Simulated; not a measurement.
Consider the formal exchange of groups at a Te–C bond: `[GeH3][CH2][TeH]` + `NCF` → `NC(F)[TeH]` + `[CH3][GeH3]`.

Gas-phase electronic energies from the program, PBE0-D4/def2-TZVP geometries. CCSD(T)/CBS is the MP2 limit (def2-TZVPP, def2-QZVPP) plus CCSD(T) − MP2 in def2-TZVPP, frozen cores. def2 core potentials past Kr. For Ge, Te outer-core shells are correlated without core-valence functions, which leaves a few kJ/mol of doubt a bond. Scalar relativity is left out up to krypton. Each species was taken in one conformer, which may not be the lowest.

```
           species  CCSD(T)/def2-TZVPP energy (Eh)
`[GeH3][CH2][TeH]`                     -2384.67305
             `NCF`                      -194.84875
      `NC(F)[TeH]`                      -462.27506
     `[CH3][GeH3]`                     -2117.23788
```

(1) Work out ΔE.

Largest T1 diagnostic among the species: 0.012.

## Answers

(1) ΔE = (-462.27506) + (-2117.23788) − (-2384.67305) − (-194.84875) = 0.00886 Eh = +5.6 kcal/mol. CCSD(T)/CBS gives +5.6 kcal/mol.

From PBE to PBE0 (25 % exact exchange), in def2-TZVPP and without D4, ΔE moves by +1.5 kcal/mol. In def2-TZVPP, CCSD(T) changes the Hartree–Fock value by −1.2 kcal/mol (the triples alone add −0.4 kcal/mol) and MP2 changes it by −0.7 kcal/mol.

Wall-clock times of runs on species here (7 to 9 atoms): PBE0-D4/def2-TZVPP single point (4 runs), 1.1 to 2.8 s each on 2 to 4 threads; PBE0-D4/def2-TZVP vibrational analysis (3 runs), 32 to 84 s each on 2 threads. They ran on various AMD EPYC and Arm Neoverse processors (where recorded). Some hosts were shared, and the program was a development build.
